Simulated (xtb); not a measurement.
xtb input (GFN2-xTB):

```bash
xtb mol.xyz --gfn 2 --ohess tight --chrg 1 --uhf 1
```
mol.xyz:
```
2

Cu    -0.80621707    -0.55364669    -0.69296515
I      0.81037741     0.60857613     0.65617695
```

Output:

```
-----------------------------------------------------------
     |                   =====================                   |
     |                           x T B                           |
     |                   =====================                   |
     |                         S. Grimme                         |
     |          Mulliken Center for Theoretical Chemistry        |
     |                    University of Bonn                     |
      -----------------------------------------------------------

   xtb is free software: you can redistribute it and/or modify it under
   the terms of the GNU Lesser General Public License as published by
   the Free Software Foundation, either version 3 of the License, or
   (at your option) any later version.

   xtb is distributed in the hope that it will be useful,
   but WITHOUT ANY WARRANTY; without even the implied warranty of
   MERCHANTABILITY or FITNESS FOR A PARTICULAR PURPOSE.  See the
   GNU Lesser General Public License for more details.

   Cite this work as:
   * C. Bannwarth, E. Caldeweyher, S. Ehlert, A. Hansen, P. Pracht,
     J. Seibert, S. Spicher, S. Grimme, WIREs Comput. Mol. Sci., 2020, 11,
     e01493. DOI: 10.1002/wcms.1493

   for GFN2-xTB:
   * C. Bannwarth, S. Ehlert and S. Grimme., J. Chem. Theory Comput., 2019,
     15, 1652-1671. DOI: 10.1021/acs.jctc.8b01176
   for GFN1-xTB:
   * S. Grimme, C. Bannwarth, P. Shushkov, J. Chem. Theory Comput., 2017,
     13, 1989-2009. DOI: 10.1021/acs.jctc.7b00118
   for GFN0-xTB:
   * P. Pracht, E. Caldeweyher, S. Ehlert, S. Grimme, ChemRxiv, 2019, preprint.
     DOI: 10.26434/chemrxiv.8326202.v1
   for GFN-FF:
   * S. Spicher and S. Grimme, Angew. Chem. Int. Ed., 2020, 59, 15665-15673.
     DOI: 10.1002/anie.202004239

   for ALPB and GBSA implicit solvation:
   * S. Ehlert, M. Stahn, S. Spicher, S. Grimme, J. Chem. Theory Comput.,
     2021, 17, 4250-4261. DOI: 10.1021/acs.jctc.1c00471

   for ddCOSMO and CPCM-X implicit solvation:
   * M. Stahn, S. Ehlert, S. Grimme, J. Phys. Chem. A,
     2023, XX, XXXX-XXXX. DOI: 10.1021/acs.jpca.3c04382

   for DFT-D4:
   * E. Caldeweyher, C. Bannwarth and S. Grimme, J. Chem. Phys., 2017,
     147, 034112. DOI: 10.1063/1.4993215
   * E. Caldeweyher, S. Ehlert, A. Hansen, H. Neugebauer, S. Spicher,
     C. Bannwarth and S. Grimme, J. Chem. Phys., 2019, 150, 154122.
     DOI: 10.1063/1.5090222
   * E. Caldeweyher, J.-M. Mewes, S. Ehlert and S. Grimme, Phys. Chem. Chem. Phys.
     2020, 22, 8499-8512. DOI: 10.1039/D0CP00502A

   for sTDA-xTB:
   * S. Grimme and C. Bannwarth, J. Chem. Phys., 2016, 145, 054103.
     DOI: 10.1063/1.4959605

   in the mass-spec context:
   * V. Asgeirsson, C. Bauer and S. Grimme, Chem. Sci., 2017, 8, 4879.
[...]

Topologies differ in total number of bonds
Writing topology from bond orders to xtbtopo.mol

molecular dipole:
                 x           y           z       tot (Debye)
 q only:       -0.803      -0.528      -0.708
   full:       -1.645      -1.133      -1.411       6.216
molecular quadrupole (traceless):
                xx          xy          yy          xz          yz          zz
 q only:        0.977       2.618      -0.903       3.154       2.215      -0.074
  q+dip:        1.130       2.966      -1.115       3.678       2.540      -0.015
   full:        0.956       2.489      -0.969       3.124       2.142       0.013

           -------------------------------------------------
          |                Geometry Summary                 |
           -------------------------------------------------

      molecular mass/u    :      190.4505118
   center of mass at/Å    :        0.2798153       0.2271352       0.2133891
  moments of inertia/u·Å² :       -0.3129612E-13   0.2612792E+03   0.2612792E+03
rotational constants/cm⁻¹ :       -0.5386493E+15   0.6451961E-01   0.6451961E-01

 * 1 selected distances

     #   Z          #   Z                                           value/Å
     0   0          0   0                                         0.0000000 (max)

 * 0 distinct bonds (by element types)

   Z      Z             #   av. dist./Å        max./Å        min./Å

           -------------------------------------------------
          |               Frequency Printout                |
           -------------------------------------------------
 vibrational frequencies (cm⁻¹)
eigval :        0.00     0.00     0.00     0.00     0.00   199.03
 reduced masses (amu)
   1: 84.69   2:105.76   3:105.76   4:105.76   5: 84.69   6: 84.69
 IR intensities (km·mol⁻¹)
   1: 10.94   2:  5.12   3:  5.12   4:  5.12   5: 10.93   6:  0.04
 Raman intensities (Ä⁴*amu⁻¹)
   1:  0.00   2:  0.00   3:  0.00   4:  0.00   5:  0.00   6:  0.00
 output can be read by thermo (or use thermo option).
 writing <g98.out> molden fake output.
 recommended (thermochemical) frequency scaling factor: 1.0
           -------------------------------------------------
          |             Thermodynamic Functions             |
           -------------------------------------------------

cin symmetry found (for desy threshold:  0.10E+00) used in thermo

          ...................................................
          :                      SETUP                      :
          :.................................................:
          :  # frequencies                           1      :
          :  # imaginary freq.                       0      :
          :  linear?                              true      :
          :  only rotor calc.                    false      :
          :  symmetry                              cin      :
          :  rotational number                       1      :
          :  scaling factor                  1.0000000      :
          :  rotor cutoff                   50.0000000 cm⁻¹ :
          :  imag. cutoff                  -20.0000000 cm⁻¹ :
          :.................................................:

    mode    ω/cm⁻¹     T·S(HO)/kcal·mol⁻¹    T·S(FR)/kcal·mol⁻¹   T·S(vib)
   ------------------------------------------------------------------------
       1    199.03    -0.63865 ( 99.60%)    -0.64717 (  0.40%)    -0.63868
   ------------------------------------------------------------------------

   temp. (K)  partition function   enthalpy   heat capacity  entropy
                                   cal/mol     cal/K/mol   cal/K/mol   J/K/mol
 298.15  VIB   1.62                  352.827      1.838      2.142
         ROT  0.321E+04              592.502      1.987     18.034
         INT  0.520E+04              945.329      3.825     20.176
         TR   0.254E+28             1481.254      4.968     41.619
         TOT                        2426.5826     8.7933    61.7952   258.5510

       T/K    H(0)-H(T)+PV         H(T)/Eh          T*S/Eh         G(T)/Eh
   ------------------------------------------------------------------------
Note: The following floating-point exceptions are signalling: IEEE_DENORMAL
normal termination of xtb
    298.15    0.386701E-02    0.432043E-02    0.293609E-01   -0.250405E-01
   ------------------------------------------------------------------------

         :::::::::::::::::::::::::::::::::::::::::::::::::::::
         ::                  THERMODYNAMIC                  ::
         :::::::::::::::::::::::::::::::::::::::::::::::::::::
         :: total free energy          -7.238929098729 Eh   ::
         ::.................................................::
         :: total energy               -7.213888645552 Eh   ::
         :: zero point energy           0.000453425283 Eh   ::
         :: G(RRHO) w/o ZPVE           -0.025493878460 Eh   ::
         :: G(RRHO) contrib.           -0.025040453177 Eh   ::
         :::::::::::::::::::::::::::::::::::::::::::::::::::::

optimized geometry written to: xtbopt.xyz

           -------------------------------------------------
          | TOTAL ENERGY               -7.213888645552 Eh   |
          | TOTAL ENTHALPY             -7.209568214745 Eh   |
          | TOTAL FREE ENERGY          -7.238929098729 Eh   |
          | GRADIENT NORM               0.000001092937 Eh/α |
          | HOMO-LUMO GAP               6.512083769073 eV   |
           -------------------------------------------------

------------------------------------------------------------------------
------------------------------------------------------------------------
 total:
 SCF:
 ANC optimizer:
 analytical hessian:
```
